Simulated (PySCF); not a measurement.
Atoms are numbered as in `[SiH3:1][NH:2][SiH2:3][C:4]([Cl:5])([Cl:6])[Cl:7]` (H(Xn): hydrogen on atom n).

Geometry: PBE0-D3(BJ)/def2-SVP; GIAO shifts from PySCF 2.14.0 with density-fitted response routines, gas phase, non-relativistic, averaged over equivalent atoms.

At PBE0/pcSseg-1 (184 basis functions, 83 s wall time (72 s CPU) on 1 thread of an Intel Xeon, shared host):
```json
{"atoms": "Si3", "δ (ppm)": "-22.8"}
{"atoms": "Si1", "δ (ppm)": "-47.0"}
{"atoms": "N2", "δ (ppm)": "15.7"}
{"atoms": "C4", "δ (ppm)": "113.3"}
{"atoms": "Cl5/Cl6/Cl7", "δ (ppm)": "393.1"}
{"atoms": "H(Si1)", "δ (ppm)": "4.80"}
{"atoms": "H(Si3)", "δ (ppm)": "4.56"}
{"atoms": "H(N2)", "δ (ppm)": "0.53"}
```

Shifts are taken against calculated references (same method and geometry level): 29Si (σ = 351.99 ppm) and 13C (σ = 184.41 ppm) and 1H (σ = 31.27 ppm) against TMS; 15N (σ = 265.67 ppm) against NH3; HCl for 35Cl (σ = 943.27 ppm).

What do these become at wB97X-D/pcSseg-1?

Answers


```csv
atoms,δ at wB97X-D/pcSseg-1,change
Si3,-20.7,+2.1
Si1,-46.7,+0.3
N2,12.3,-3.4
C4,110.5,-2.8
Cl5/Cl6/Cl7,384.7,-8.4
H(Si1),4.72,-0.08
H(Si3),4.48,-0.08
H(N2),0.47,-0.06
```

Scale: 29Si (352.93 ppm), 13C (184.54 ppm), 1H (31.38 ppm) vs TMS; 15N (263.98 ppm) against NH3; 35Cl (939.37 ppm) against HCl (reference shieldings calculated alike).

The largest change is at Cl5/Cl6/Cl7 (chlorine bonded to C). Cost: 184 basis functions, 94 s wall time on 1 thread of an Intel Xeon, shared host.

Carbons that carry Cl, above all several Cl atoms, come out too deshielded, partly because spin–orbit coupling is missing. Experimental scales use liquid or dissolved standards, which lie at an offset from isolated NH3 (liquid NH3: subtract about 20 ppm).
